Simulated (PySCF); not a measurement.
## Sm(III) with different ligands

Computed with PySCF 2.14.0, PBE0, def2-SVP on the ligands, density fitting, scalar-relativistic core potentials, no spin-orbit coupling, vacuum. The metal has lcecp-1-SVP with ECP51. Each complex is relaxed within the symmetry of a template of the same shape. Distances are means of the shortest metal–ligand contacts, charges and spins Mulliken's; removal energies are rigid, with the ligand's formal charge and no counterpoise, so too large; for an anion taken off a cation in vacuum most of it is the attraction of opposite charges, and multiply charged cations can part far more cheaply with an electron moved from ligand to metal. lcecp potentials hold a fixed number of 4f electrons in the core, out of states, spins and gaps. Ligands: NCS thiocyanate bound by N.

```csv
complex,point group,M–first ligand (Å),charge on M (e),removal of one first-named ligand (eV),"strongest infrared band, degenerate modes summed (cm⁻¹)",unstable modes (below −25 cm⁻¹)
[Sm(BH4)2]+,C2,2.185,1.09,13.55,2195,0
[SmF2]+,C2v,1.971,1.67,17.40,644,0
[Sm(NCS)2]+,C2v,2.122,1.45,12.75,2001,0
[Sm(OCH3)2]+,C2v,1.999,1.42,16.03,–,2 (soft)
[Sm(SH)2]+,"C2, nearly C2v",2.523,1.12,14.21,382,0
[SmI2]+,C2v,2.776,1.12,12.44,217,0
```

**Question.** A further member has point group C2, M–first ligand (Å) 2.302, charge on M (e) 1.28, removal of one first-named ligand (eV) 15.39, strongest infrared band, degenerate modes summed (cm⁻¹) 465, unstable modes (below −25 cm⁻¹) 0. Which complex is it?

**Answer.** [Sm(CH3)2]+. Other answers can fit too; this one was computed.

Members with unstable modes aren't minima as they stand: saddle points kept by symmetry or, where the modes are soft, flat surfaces and noise. Moved off a saddle point of the template and relaxed again: [Sm(CH3)2]+. One start shape was tried for each, so a minimum needn't be the lowest isomer.

Run times: 28 timed runs behind this (inputs of 3 to 11 atoms) took 0.5 s to 3.3 min of wall time each (median 18 s), on 2 threads of various Arm Neoverse and Intel Xeon processors. The hosts were shared with other jobs.
